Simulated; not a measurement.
Reactions of AlCl₂F (`[F][Al]([Cl])[Cl]`).

Isolated molecules relaxed with PBE0-D4/def2-TZVP; ΔE leaves out vibrations. CCSD(T)/CBS adds triple-zeta CCSD(T) − MP2 to the extrapolated MP2 energy (def2 sets, frozen cores). This one scheme is used for every species. For Br outer-core shells are correlated without core-valence functions, which leaves a few kJ/mol of doubt a bond. Scalar relativity is left out up to krypton. One conformer a species, not always the lowest.

Order these by ΔE at CCSD(T)/CBS, lowest first. (Estimate.)
A. `[F][Al]([Cl])[Cl]` + `[Cl][Zn][Br]` → `[Cl][Al]([Cl])[Cl]` + `[F][Zn][Br]`
B. `[F][Al]([Cl])[Cl]` + `C=CC` → `C=C[CH2][Al]([Cl])[Cl]` + H–F
C. `[F][Al]([Cl])[Cl]` + H₂S → `[F][Al]([SH])[Cl]` + HCl
D. `[F][Al]([Cl])[Cl]` + CH₃NH₂ → `C[NH][Al]([Cl])[Cl]` + H–F

C (+42.4 kJ/mol), D (+77.5 kJ/mol), A (+85.9 kJ/mol), B (+169.1 kJ/mol).

Largest T1 diagnostic: 0.014, for `[F][Zn][Br]`.

Wall-clock times of runs on species here: PBE0-D4/def2-TZVP vibrational analysis (12 runs), 1.2 s to 5 min each. They ran on 2 to 4 threads of various AMD EPYC, Arm Neoverse and Intel Xeon processors (where recorded). Some shared hosts; development build.
